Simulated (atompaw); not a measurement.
**Logarithmic derivatives: osmium (Os), PAW (atompaw)**

* Element: Os
* Generator: atompaw 4.2.0.5
* Type: PAW
* Functional: PBE
* Relativity: scalar-relativistic
* Frozen core: [Xe] 4f14
* Valence charge: 8
* Reference configuration: 5d5 6s0 6p0 (charge +3)
* Partial waves: 6s (bound, empty): rc 1.85 bohr; 6s channel at -1.9 Ry: rc 1.85 bohr; 6p (bound, empty): rc 2.70 bohr; 6p channel at 2.85 Ry: rc 2.70 bohr; 5d (bound): rc 2.35 bohr; 5d channel at -0.5 Ry: rc 2.35 bohr; 5f channel at -0.1 Ry: rc 2.70 bohr; 5f channel at 2.65 Ry: rc 2.70 bohr
* Local potential: bessel scheme, radius 2.05 bohr
* Core correction: smooth core density matched at 1.90 bohr
* Augmentation charge: sinc compensation charge, radius 2.65 bohr; PAW radius 2.70 bohr; waves and projectors: custom rrkj vanderbiltortho

The phase is arctan(r·u′/u) with u = r·R(r), unwrapped; energies in Ry, scanned from -5 to 5 Ry. A pole is an energy at which the radial function vanishes at the test radius. The pseudo phase is shifted by a multiple of π to meet the all-electron one at the reference energy, and phase errors are pseudo minus all-electron; the curves can meet again beyond the range given. Levels narrower than the energy grid can be missing from the lists of poles.

Task: For each channel, where are the poles, and over which energies does the pseudopotential scatter like the atom?

Result:

```csv
channel,radius (bohr),reference energy (Ry),"poles, all-electron","poles, pseudo",unbroken range about the reference energy with phases within 0.05 rad,phase error 1 Ry above the reference energy (rad)
s,2.71,-2.24,-0.65,-0.65,below 2.8,+0.000
p,2.71,-1.62,0.94,0.92,below 4.2,-0.003
d,2.71,-2.57,"-2.28, 3.64","-2.28, 3.44",the whole range,-0.000
f,2.71,-0.10,1.29,1.28,below 3.8,-0.001
```

Note: ghost state, extra bound levels that the all-electron valence spectrum of the same l lacks: s at -111.3 eV. A true bound ghost makes a file unfit for plane-wave use.

Phases in the p channel:

```csv
E (Ry),all-electron,pseudo
-5.00,1.361,1.347
-4.76,1.348,1.337
-4.52,1.334,1.325
-4.28,1.319,1.312
-4.04,1.302,1.296
-3.80,1.282,1.276
-3.56,1.258,1.253
-3.32,1.228,1.224
-3.08,1.190,1.186
-2.84,1.140,1.136
-2.60,1.070,1.066
-2.36,0.966,0.963
-2.12,0.799,0.797
-1.88,0.512,0.511
-1.64,0.037,0.037
-1.40,-0.515,-0.516
-1.16,-0.904,-0.906
-0.92,-1.130,-1.133
-0.68,-1.266,-1.268
-0.44,-1.354,-1.357
-0.20,-1.416,-1.419
0.04,-1.462,-1.465
0.28,-1.499,-1.501
0.52,-1.528,-1.531
0.76,-1.554,-1.556
1.00,-1.576,-1.578
1.24,-1.597,-1.598
1.48,-1.616,-1.617
1.72,-1.634,-1.635
1.96,-1.652,-1.653
2.20,-1.671,-1.672
2.44,-1.691,-1.691
2.68,-1.713,-1.713
2.92,-1.737,-1.737
3.16,-1.766,-1.766
3.40,-1.800,-1.802
3.64,-1.844,-1.849
3.88,-1.903,-1.914
4.12,-1.986,-2.016
4.36,-2.115,-2.196
4.60,-2.333,-2.575
4.84,-2.725,-3.325
```

Cost: the atompaw run behind this took 18 s (wall time) on one thread (processor not recorded).
